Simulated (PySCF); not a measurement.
## Finite-field polarisability of Ru (ruthenium, neutral)

[Kr] 4d7 5s1, high-spin 5F determinant. All numbers are calculated (PySCF 2.14, a scalar-relativistic core potential, in def2-TZVPPD with the def2 core potential (28 electrons) (6s4p3d2f1g, 56 functions)). Frozen: 4s2 4p6. Energy changes in a uniform field (μhartree):

| axis | F (au) | HF | MP2 | CCSD | CCSD(T) |
| --- | --- | --- | --- | --- | --- |
| x | 0.0015 | -101.894 | -64.541 | -77.353 | -75.314 |
| x | 0.003 | -406.886 | -258.637 | -309.218 | -301.119 |
| y | 0.0015 | -101.894 | -64.541 | -77.353 | -75.314 |
| y | 0.003 | -406.886 | -258.637 | -309.218 | -301.119 |
| z | 0.0015 | -101.894 | -64.542 | -77.351 | -75.312 |
| z | 0.003 | -406.878 | -258.650 | -309.207 | -301.108 |

Derive α along x at CCSD(T) from the two fields.

With ΔE = −αF²/2 − γF⁴/24, α = −(16 ΔE(F) − ΔE(2F))/(6F²) = 66.96 bohr³.

And the mean polarisability at each level?

HF 90.62, MP2 57.34, CCSD 68.77, CCSD(T) 66.96 bohr³. Reference: 72 ± 10 bohr³ (recommended; Schwerdtfeger and Nagle, table of static dipole polarizabilities (2023 update)).

Time and hardware: the PySCF run behind this took 34 s of wall time on one thread of Arm Neoverse V2. The host was shared with other jobs. Work shared with other runs, such as the integrals, isn't counted.
